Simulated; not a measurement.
Results of a calculation; reference values are marked as such.
Ru, configuration [Kr] 4d7 5s1 (the NIST ground configuration). Level of theory: scalar-relativistic Kohn-Sham, r2SCAN, spin-polarised, spherical densities, finite nucleus; open shells are filled with parallel spins first (spin-orbit coupling, left out, can overturn this in heavy ions); meta-GGA in the generalised Kohn-Sham scheme; Fermi nuclear charge, rms radius 4.4809 fm (a radial shooting solver on a logarithmic mesh with Libxc functionals).

Normalised radial functions P(r) = r R(r), r in bohr:

```
   r/bohr * 4p down, o 5s up, + 4d down (the largest magnitude, 1.07, reaches the edge; | marks zero, & curves that meet)
 0.003279                             &o
 0.004444                             &o
 0.006023                             &o
 0.008162                             +&
  0.01106                             +*o
  0.01499                             + &
  0.02016                             + o*
  0.02732                             +o  *
  0.03702                             &     *
  0.05018                            o|+      *
    0.068                           o | +      *
  0.09216                          o  |  +     *
   0.1249                           o |   * +
   0.1679                          *  o       +
   0.2276                  *          |  o      +
   0.3084               *             |   o    +
    0.418                      *      | o +
   0.5665                        +o   |       *
   0.7678               +      o      |                      *
    1.032         +              o    |                          *
    1.399         +                   |   o               *
    1.896             +               |         * o
     2.57                  +          |  *            o
    3.483                       +     |*            o
     4.72                          +  *        o
    6.346                            +*   o
      8.6                             &o
    11.66                             &
     15.8                             &
```

4p down: eigenvalue -46.130 eV, 2 radial nodes at r = 0.151, 0.488 bohr, <r> = 1.13 bohr, 90 % of the charge inside 1.67 bohr. 5s up: eigenvalue -5.029 eV, 4 radial nodes at r = 0.0422, 0.169, 0.466, 1.24 bohr, <r> = 3.25 bohr, 90 % of the charge inside 4.87 bohr. 4d down: eigenvalue -3.457 eV, 1 radial node at r = 0.484 bohr, <r> = 1.73 bohr, 90 % of the charge inside 2.88 bohr.

The calculation behind this took 0.29 s of wall time on one thread (processor not recorded).
